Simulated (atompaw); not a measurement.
# praseodymium PAW (atompaw): all-electron and pseudo phase curves

| Quantity | Value |
| --- | --- |
| Element | Pr |
| Generator | atompaw 4.2.0.5 |
| Type | PAW |
| Functional | LDA (PW92) |
| Relativity | scalar-relativistic |
| Frozen core | [Kr] |
| Valence charge | 23 |
| Reference configuration | 4d10 4f2 5s2 5p6 5d0 6s0 6p0 (charge +3) |
| Partial waves | 5s (bound): rc 2.00 bohr; 6s (bound, empty): rc 3.00 bohr; 5p (bound): rc 2.45 bohr; 6p (bound, empty): rc 3.00 bohr; 4d (bound): rc 0.85 bohr; 5d (bound, empty): rc 1.05 bohr; 4f (bound): rc 1.00 bohr; 4f channel at -1.65 Ry: rc 1.00 bohr |
| Local potential | ultrasoft scheme with l = 4 at 0.5 Ry, radius 2.55 bohr |
| Core correction | smooth core density matched at 1.90 bohr |
| Augmentation charge | sinc compensation charge, radius 2.45 bohr; PAW radius 3.00 bohr; waves and projectors: custom rrkj vanderbiltortho |

The phase is arctan(r·u′/u) with u = r·R(r), unwrapped; energies in Ry, scanned from -12 to 5 Ry. A pole is an energy at which the radial function vanishes at the test radius. The pseudo phase is shifted by a multiple of π to meet the all-electron one at the reference energy, and phase errors are pseudo minus all-electron; the curves can meet again beyond the range given. Levels narrower than the energy grid can be missing from the lists of poles.

For each channel, where are the poles, and over which energies does the pseudopotential scatter like the atom?

```
channel  radius (bohr)  reference energy (Ry)  poles, all-electron      poles, pseudo  unbroken range about the reference energy with phases within 0.05 rad  phase error 1 Ry above the reference energy (rad)
      s           3.02                  -1.54          -4.77, 0.90  -4.78, 0.23, 3.40                                                             below -0.1                                             -0.032
      p           3.02                  -1.19          -3.31, 2.11        -3.31, 0.90                                                             below -0.7                                             -0.107
      d           3.02                  -1.77          -1.17, 4.24        -1.18, 3.95                                                              below 0.5                                             -0.004
      f           3.02                  -2.21          -2.18, 1.45        -2.18, 1.73                                                             below -0.3                                             +0.000
```

Phases in the s channel:

| E (Ry) | all-electron | pseudo |
| --- | --- | --- |
| -12.00 | 1.463 | 1.462 |
| -11.76 | 1.462 | 1.461 |
| -11.52 | 1.460 | 1.460 |
| -11.28 | 1.459 | 1.458 |
| -11.04 | 1.457 | 1.456 |
| -10.80 | 1.456 | 1.455 |
| -10.56 | 1.454 | 1.453 |
| -10.32 | 1.452 | 1.451 |
| -10.08 | 1.450 | 1.449 |
| -9.84 | 1.448 | 1.447 |
| -9.60 | 1.446 | 1.445 |
| -9.36 | 1.444 | 1.442 |
| -9.12 | 1.441 | 1.440 |
| -8.88 | 1.439 | 1.437 |
| -8.64 | 1.436 | 1.435 |
| -8.40 | 1.433 | 1.432 |
| -8.16 | 1.430 | 1.429 |
| -7.92 | 1.427 | 1.425 |
| -7.68 | 1.423 | 1.421 |
| -7.44 | 1.419 | 1.417 |
| -7.20 | 1.415 | 1.413 |
| -6.96 | 1.410 | 1.408 |
| -6.72 | 1.405 | 1.403 |
| -6.48 | 1.398 | 1.396 |
| -6.24 | 1.391 | 1.389 |
| -6.00 | 1.382 | 1.380 |
| -5.76 | 1.371 | 1.368 |
| -5.52 | 1.354 | 1.351 |
| -5.28 | 1.323 | 1.320 |
| -5.04 | 1.214 | 1.208 |
| -4.80 | -1.524 | -1.524 |
| -4.56 | -1.709 | -1.712 |
| -4.32 | -1.750 | -1.753 |
| -4.08 | -1.775 | -1.779 |
| -3.84 | -1.797 | -1.801 |
| -3.60 | -1.819 | -1.824 |
| -3.36 | -1.844 | -1.849 |
| -3.12 | -1.875 | -1.880 |
| -2.88 | -1.913 | -1.919 |
| -2.64 | -1.964 | -1.970 |
| -2.40 | -2.036 | -2.043 |
| -2.16 | -2.148 | -2.155 |
| -1.92 | -2.339 | -2.344 |
| -1.68 | -2.697 | -2.698 |
| -1.44 | -3.298 | -3.299 |
| -1.20 | -3.871 | -3.882 |
| -0.96 | -4.199 | -4.219 |
| -0.72 | -4.375 | -4.402 |
| -0.48 | -4.481 | -4.515 |
| -0.24 | -4.551 | -4.594 |
| 0.00 | -4.601 | -4.657 |
| 0.24 | -4.639 | -4.714 |
| 0.48 | -4.669 | -4.776 |
| 0.72 | -4.695 | -4.859 |
| 0.96 | -4.718 | -5.019 |
| 1.20 | -4.738 | -5.584 |
| 1.44 | -4.757 | -7.108 |
| 1.68 | -4.776 | -7.528 |
| 1.92 | -4.795 | -7.658 |
| 2.16 | -4.815 | -7.723 |
| 2.40 | -4.837 | -7.763 |
| 2.64 | -4.862 | -7.793 |
| 2.88 | -4.892 | -7.815 |
| 3.12 | -4.929 | -7.835 |
| 3.36 | -4.978 | -7.851 |
| 3.60 | -5.047 | -7.866 |
| 3.84 | -5.155 | -7.881 |
| 4.08 | -5.344 | -7.895 |
| 4.32 | -5.723 | -7.909 |
| 4.56 | -6.404 | -7.923 |
| 4.80 | -7.011 | -7.939 |

Time and hardware: the atompaw run behind this needed 43 s (wall time) on one thread (processor not recorded).
